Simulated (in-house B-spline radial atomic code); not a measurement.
**PBEsol excitations of neutral nobelium**

Method: PBEsol. Computed with an all-electron radial atomic-structure program (B-spline basis): linear response of the closed shell [Rn] 5f14 7s2 with the functional's adiabatic kernel; scalar-relativistic (spin-free one-electron X2C), finite nucleus, no spin-orbit coupling, no double excitations, S, P, D and F terms only; shells from n = 5 respond. Only terms of natural parity with L up to 3 were computed.

Spin-orbit coupling is strong here, so these LS terms don't match observed levels.

Command:
```bash
python run_td.py task.json out
```
Settings (radii: box in bohr, nucleus in fm):
```
Z                        102
electrons                102
configuration            [Rn] 5f14 7s2
hamiltonian              x2c
method                   pbesol
box_radius               75
rms_radius               5.89892
intervals                76
```

Time taken, with all properties: 4.7 s on 1 thread of Arm Neoverse N1 (shared host).

The lowest states, in the order of their Tamm-Dancoff energies; the method's threshold (minus the highest occupied level) is 4.122 eV. Labels give the largest channel, * marks a mixed state, and oscillator strengths are full-response dipole values. Semilocal kernels can invert the small singlet-triplet splittings of Rydberg terms. Energies in eV:

| state | full response | Tamm-Dancoff | oscillator strength |
| --- | --- | --- | --- |
| 7s → 7p 3P | 2.751 | 2.819 | - |
| 7s → 6d 3D | 3.145 | 3.230 | - |
| 7s → 7p 1P | ? | ? | ? |
| 7s → 6d 1D | 3.951 | 3.971 | - |
| 7s → 8s 3S | ? | ? | - |

(1) Where does 7s → 8s 3S lie?

(2) Where does 7s → 7p 1P lie?

(3) How large is the singlet-triplet splitting of 7s → 7p (P terms) in Tamm-Dancoff?

(4) What polarisabilities and dispersion coefficient does the method give?

## Answers

(1) At 3.969 eV in full response, 3.972 eV in Tamm-Dancoff.

(2) At 3.600 eV in full response, 3.654 eV in Tamm-Dancoff, oscillator strength 1.52.

(3) 0.835 eV, from the unrounded values.

(4) Dipole 112.7 bohr³, quadrupole 2186 bohr⁵, C6 1541 hartree·bohr⁶ for two such species. Recommended dipole value: 110 ± 6 bohr³ (Schwerdtfeger and Nagle, table of static dipole polarizabilities (2023 update)), which includes relativity and correlation.
